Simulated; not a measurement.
Reactions of FH3SeSi, SMILES `F[SiH2][SeH]`.

Program: an electronic-structure code. Geometries: PBE0-D4/def2-TZVP. ΔE: electronic, gas phase. CCSD(T)/CBS adds triple-zeta CCSD(T) − MP2 to the extrapolated MP2 energy (def2 sets, frozen cores). This one scheme is used for every species, atoms too. DFT in def2-TZVPP. Open shells (•) are unrestricted, without spin–orbit coupling. Spin–orbit coupling would lower the free atoms: a little for F, Si; clearly for Se. def2 core potentials past Kr. For Br, In, Se outer-core shells are correlated without core-valence functions, so the limit isn't a true one: a few kJ/mol of doubt a bond, and 10 to 20 or more in all where bonds break to atoms. Scalar relativity is left out up to krypton. One conformer a species, not always the lowest.

```csv
reaction,PBE0-D4 (kcal/mol),B2PLYP (kcal/mol),ωB97M-V (kcal/mol),CCSD(T)/CBS(def2) (kcal/mol)
`F[SiH2][SeH]` + `P[SeH]` → `P[Se][SiH2][SeH]` + H–F,13.5,18.7,17.4,15.1
`F[SiH2][SeH]` + `CC(=O)O` → `CC(=O)O[SiH2]F` + H₂Se,-4.8,-7.6,-7.7,-7.5
`F[SiH2][SeH]` → F• + 3 H• + Se• + Si•,439.7,440.5,445.7,451.2
`F[SiH2][SeH]` + PH₃ → `P[SiH2][SeH]` + H–F,23.5,29.3,28.1,26.2
`F[SiH2][SeH]` + H₂Se → `[SeH][SiH2][SeH]` + H–F,14.0,18.7,17.7,15.7
`F[SiH2][SeH]` + HBr → `[SeH][SiH2]Br` + H–F,7.7,11.5,10.4,8.9
`F[SiH2][SeH]` → `[SeH]`• + `F[SiH2]`•,85.0,82.9,86.3,88.8
`F[SiH2][SeH]` + `[SiH3]P` → `F[SiH2]P[SiH3]` + H₂Se,8.8,10.5,9.8,9.8
`F[SiH2][SeH]` + `[InH3]` → `F[SiH2][InH2]` + H₂Se,11.1,11.5,12.2,11.7
`F[SiH2][SeH]` → H₂Se + `F[SiH]`,67.0,62.6,62.1,64.8
```

Largest T1 diagnostic: 0.015, for `F[SiH]`.

Wall times of runs on species here (2 to 11 atoms): PBE0-D4/def2-TZVPP single point (19 runs), 0.15 to 19 s each; wB97M-V/def2-TZVPP single point (19 runs), 0.55 to 41 s each; PBE0-D4/def2-TZVP relaxation (19 runs), 0.76 s to 3.4 min each; PBE0-D4/def2-TZVP vibrational analysis (19 runs), 1.2 s to 7.7 min each. They ran on 2 to 4 threads of various AMD EPYC, Arm Neoverse and Intel Xeon processors (where recorded). Some hosts were shared, and the program was a development build.
